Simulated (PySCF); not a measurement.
## Substituent effects on chemical shifts

Parent skeleton `[F:1][CH:2]1[CH2:3][CH2:4][CH:5]([F:6])[CH2:7]1`; one hydrogen on atom 2 is replaced by X. Hydrogens on one atom are averaged.

Single conformer, non-relativistic Hamiltonian, no solvent, fast rotation and ring inversion assumed for equivalent nuclei. σ from GIAO-PBE0/pcSseg-1; structure optimised with GFN2-xTB; PySCF.

Scale: 19F against CFCl3; 13C and 1H vs TMS (reference shieldings calculated alike).

(1) Give δ (ppm) for X = OC2H5, CHF2, cPr, F, ethynyl, iPr.

(2) Which position responds most, and to which substituents?

## Answers

(1) 
| X | SMILES | F1 | C2 | C3 | C4 | C5 | F6 | C7 | H(C3) | H(C4) |
| --- | --- | --- | --- | --- | --- | --- | --- | --- | --- | --- |
| OC2H5 | CCO[C@@]1(F)CC[C@@H](F)C1 | -130.8 | 129.8 | 40.6 | 35.1 | 97.3 | -194.7 | 47.6 | 2.22 | 2.03 |
| CHF2 | FC(F)[C@@]1(F)CC[C@H](F)C1 | -181.2 | 106.5 | 37.3 | 37.1 | 97.5 | -198.7 | 43.0 | 2.35 | 1.97 |
| cPr | F[C@@H]1CC[C@@](F)(C2CC2)C1 | -195.1 | 104.5 | 40.1 | 36.6 | 97.2 | -191.2 | 51.0 | 2.25 | 1.97 |
| F | F[C@@H]1CCC(F)(F)C1 | -107.1 | 139.0 | 38.5 | 35.6 | 96.4 | -198.0 | 49.9 | 2.37 | 2.04 |
| ethynyl | C#C[C@@]1(F)CC[C@H](F)C1 | -170.3 | 97.3 | 42.2 | 36.4 | 96.7 | -190.8 | 53.2 | 2.43 | 2.07 |
| iPr | CC(C)[C@@]1(F)CC[C@H](F)C1 | -192.5 | 106.4 | 38.9 | 36.1 | 98.1 | -205.1 | 48.8 | 1.69 | 2.28 |

(2) F1: from -195.1 ppm with cPr to -107.1 ppm with F.

Unscaled 19F shifts against computed CFCl3 carry errors that often reach 10 to 50 ppm.

Run times: 6 timed runs behind this (PBE0/pcSseg-1 NMR shielding; inputs of 15 to 24 atoms) needed 35 s to 1.8 min of wall time each (median 50 s), on one thread of Arm Neoverse N1 or Arm Neoverse V1. The hosts were shared with other jobs.
